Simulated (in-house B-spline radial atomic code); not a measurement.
RPA and G0W0 for Po VII (Po6+), [Xe] 4f14 5d10, as one setting changes: the share of exact exchange in the PBE hybrid start. A dash marks a level of low quasi-particle weight. Computed with an all-electron radial atomic-structure program (B-spline basis): all electrons, scalar-relativistic (spin-free one-electron X2C), finite nucleus, each spin shell either full or empty, empty states to l = 9 with an (l + 1/2)⁻⁴ tail; G0W0 by contour deformation at full frequency.

Without the two-electron picture change, the correlation of inner shells comes somewhat too large for so heavy an element.

| share of exact exchange in the PBE hybrid start | mean-field level (eV) | G0W0 level (eV) | RPA correlation (Eh) |
| --- | --- | --- | --- |
| 0 | -101.08 | 5d -111.00 | -7.1227 |
| 0.1 | -102.16 | 5d -111.00 | -7.0787 |
| 0.2 | -103.24 | 5d -111.00 | -7.0357 |
| 0.3 | -104.33 | 5d -110.99 | -6.9936 |
| 0.4 | -105.42 | 5d -110.98 | -6.9523 |
| 0.5 | -106.52 | 5d -110.96 | -6.9119 |
| 0.6 | -107.62 | 5d -110.94 | -6.8723 |
| 0.7 | -108.72 | 5d -110.92 | -6.8334 |
| 0.8 | ? | ? | ? |
| 0.9 | ? | ? | ? |
| 1 | -112.04 | 5d -110.84 | -6.721 |

(1) What belongs in the row for 0.8?

(2) What belongs in the row for 0.9?

(3) At what share of exact exchange does G0W0 leave the highest level unchanged?

Answers

(1) mean-field level (eV): -109.82; G0W0 level (eV): 5d -110.90; RPA correlation (Eh): -6.7953.

(2) mean-field level (eV): -110.93; G0W0 level (eV): 5d -110.87; RPA correlation (Eh): -6.7578.

(3) Near 0.89, where the shift changes sign (-1.075 eV at 0.8, +0.058 eV at 0.9).

Cost: 11 timed runs behind this took 2.9 to 3.4 s of wall time each (median 3.1 s), on one thread (processor not recorded).
